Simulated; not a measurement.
Problem. Rf2+, configuration [Rn] 5f14 7s2. Calculated with a radial shooting solver on a logarithmic mesh with Libxc functionals: Dirac Kohn-Sham, LDA (Slater exchange, Perdew-Zunger correlation), spin-unpolarised, spherical densities, point nucleus. Some entries of the table are withheld. Estimate them.

orbital  occ.  eigenvalue (eV)  <1/r> (bohr^-1)  r(max) (bohr)
1s1/2       2        -157689.9            158.2       0.006313
2s1/2       2        -30952.20            41.20        0.03965
2p1/2       2        -29938.31            40.96        0.02711
2p3/2       4        -22735.49            26.30        0.03778
3s1/2       2        -8118.382            14.66         0.1131
3p1/2       2        -7662.550            14.51         0.1038
3p3/2       4        -5950.167            10.60         0.1247
3d3/2       4        -5274.098            10.51            (1)
3d5/2       6        -4956.814            9.846            (2)
4s1/2       2        -2224.616            6.265         0.2506
4p1/2       2        -2013.305            6.136         0.2456
4p3/2       4        -1540.059            4.798         0.2848
4d3/2       4        -1219.269              (3)         0.2709
4d5/2       6        -1137.656              (4)         0.2815
4f5/2       6              (5)            4.167         0.2328
4f7/2       8              (6)            4.079         0.2373
5s1/2       2        -541.7822            2.866         0.5052
5p1/2       2        -452.7746            2.745         0.5139
5p3/2       4        -325.1588            2.225         0.5905
5d3/2       4              (7)            2.008         0.6196
5d5/2       6              (8)            1.910         0.6430
6s1/2       2         -96.1834            1.199          1.046
6p1/2       2         -68.5561            1.074          1.124
6p3/2       4         -47.6185           0.8527          1.339
5f5/2       6              (9)            1.430         0.7359
5f7/2       8             (10)            1.387         0.7518
7s1/2       2         -20.6845           0.4507          2.531
6d3/2       0         -19.3975           0.5874          1.761
6d5/2       0         -18.0419           0.5522          1.865
7p1/2       0         -15.0103           0.3812          2.955
7p3/2       0         -12.3005           0.3257          3.498
6f5/2       0          -4.8660           0.2123           (11)
6f7/2       0          -4.8354           0.2107           (12)

Solution. 
(1) 3d3/2 r(max) (bohr): 0.09486
(2) 3d5/2 r(max) (bohr): 0.1002
(3) 4d3/2 <1/r> (bohr^-1): 4.630
(4) 4d5/2 <1/r> (bohr^-1): 4.394
(5) 4f5/2 eigenvalue (eV): -714.6201
(6) 4f7/2 eigenvalue (eV): -691.4241
(7) 5d3/2 eigenvalue (eV): -198.2851
(8) 5d5/2 eigenvalue (eV): -179.7307
(9) 5f5/2 eigenvalue (eV): -37.6878
(10) 5f7/2 eigenvalue (eV): -34.6853
(11) 6f5/2 r(max) (bohr): 4.744
(12) 6f7/2 r(max) (bohr): 4.791

Time and hardware: the calculation behind this took 0.32 s on one thread (processor not recorded).
